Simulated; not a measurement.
Reactions of CH9NO2Si2 (`C[SiH2]N[SiH](O)O`).

Program: an electronic-structure code. Geometries: PBE0-D4/def2-TZVP. ΔE: electronic, gas phase. CBS: MP2 limit from def2 TZ/QZ plus the TZ coupled-cluster correction, frozen cores. This one scheme is used for every species. Double bonds are as drawn, so ΔE can hold a change between cis and trans. Functionals use def2-TZVPP. B3LYP here is the variant with VWN-RPA as its local correlation; programs differ in this. Elements past krypton have def2 core potentials. For Ga, Zr outer-core shells are correlated without core-valence functions, which leaves a few kJ/mol of doubt a bond. Scalar relativity is left out up to krypton. Each species was taken in one conformer, which may not be the lowest.

```
                                                                                           reaction  ωB97X-V (kJ/mol)  PBE0-D4 (kJ/mol)  B3LYP-D4 (kJ/mol)  MP2/CBS(def2) (kJ/mol)
                          `C[SiH2]N[SiH](O)O` + `CO[SiH](O)F` → `O[SiH2]N[SiH](O)O` + `CO[SiH](C)F`                -4                -3                 -5                      -2
                          `C[SiH2]N[SiH](O)O` + `O[SiH](S)Cl` → `O[SiH](O)S[SiH](O)Cl` + `C[SiH2]N`                 6                -1                  4                       2
                                        `C[SiH2]N[SiH](O)O` + `CCSC` → `CCS[SiH2]C` + `CN[SiH](O)O`                32                27                 32                      37
                              `C[SiH2]N[SiH](O)O` + `F/C=C/Cl` → `C[SiH2]/C(Cl)=C\F` + `N[SiH](O)O`                47                44                 46                      44
                 `C[SiH2]N[SiH](O)O` + `[CH2]1[S][GaH]1` → `C[SiH2]N[SiH2]O` + `[OH][Ga]1[CH2][S]1`                87                89                 88                      85
                                    `C[SiH2]N[SiH](O)O` + `CC(O)F` → `C[SiH2]C(O)F` + `CN[SiH](O)O`               144               143                142                     157
`C[SiH2]N[SiH](O)O` + `[NH2][Zr]([OH])([F])[F]` → `O[SiH](O)N[SiH2]F` + `[CH3][Zr]([NH2])([OH])[F]`                77                76                 72                      66
                                  `C[SiH2]N[SiH](O)O` + `[SiH3]S` → `O[SiH](O)S[SiH3]` + `C[SiH2]N`                 9                 3                  9                       5
                                              `C[SiH2]N[SiH](O)O` + H₂O → `O[SiH2]N[SiH](O)O` + CH₄              -118              -111               -121                    -116
            `C[SiH2]N[SiH](O)O` + `C=C[SiH](O)[SiH2]O` → `C=C[SiH](O)[SiH](O)O` + `C[SiH2]N[SiH2]O`                 3                 5                  3                       3
```

Q: Give the CCSD(T)/CBS values in the same order. (An estimate is asked.)

A: The calculation gave: -2, 7, 35, 46, 87, 151, 66, 10, -114, 5 kJ/mol.

Largest T1 diagnostic: 0.017, for `[NH2][Zr]([OH])([F])[F]`.

Wall times of runs on species here (3 to 15 atoms): PBE0-D4/def2-TZVPP single point (27 runs), 0.2 to 14 s each on 2 to 4 threads, plus one NVIDIA H100 GPU for 9 of the runs; B3LYP-D4/def2-TZVPP single point (27 runs), 0.25 to 13 s each on 2 to 4 threads, plus one NVIDIA H100 GPU for 9 of the runs; wB97X-V/def2-TZVPP single point (27 runs), 0.5 to 18 s each on 2 to 4 threads, plus one NVIDIA H100 GPU for 9 of the runs; CCSD(T)/def2-TZVPP single point (27 runs), 0.3 s to 7.1 min each on 2 to 4 threads, plus one NVIDIA H100 GPU for 11 of the runs; PBE0-D4/def2-TZVP relaxation (27 runs), 0.8 to 84 s each on 2 to 4 threads, plus one NVIDIA H100 GPU for 9 of the runs; PBE0-D4/def2-TZVP vibrational analysis (17 runs), 0.8 s to 3.9 min each on 2 to 4 threads, plus one NVIDIA H100 GPU for one of the runs. They ran on various AMD EPYC, Arm Neoverse and Intel Xeon processors (where recorded). Some hosts and some GPUs were shared, and the program was a development build.
